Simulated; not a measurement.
Oligo(ethylene): binding per atom (eV) at several levels, gas phase, relaxed structures. Binding counts from free atoms in the multiplicity of their measured ground term, without zero-point energy. The structures are stationary points that may keep the symmetry of their start.

| species | state | geometry | PBE-D4/def2-SVP | PBE-D4/def2-TZVP | r2SCAN-D4/def2-TZVP | PBE0-D4/def2-SVP |
| --- | --- | --- | --- | --- | --- | --- |
| CCCCCCCCCC | singlet | PBE-D4/def2-SVP | 4.26 | 4.22 | 4.15 | 4.23 |
| CCCCCCCCCCCC | singlet | PBE-D4/def2-SVP | 4.28 | 4.24 | 4.17 | 4.24 |
| CCCCCCCCCCCCCC | singlet | PBE-D4/def2-SVP | 4.29 | 4.25 | 4.18 | 4.26 |

Q: Estimate the column for PBE0-D4/def2-TZVP.

A: CCCCCCCCCC 4.18; CCCCCCCCCCCC 4.19; CCCCCCCCCCCCCC 4.21.

Timing: 34 timed runs behind this took 4.4 s to 4.3 min of wall time each (median 15 s), on 2 to 4 threads of AMD EPYC 7R13 or Arm Neoverse V1, plus one NVIDIA H100 GPU for 12 of the runs. Shared hosts and GPUs; development build.
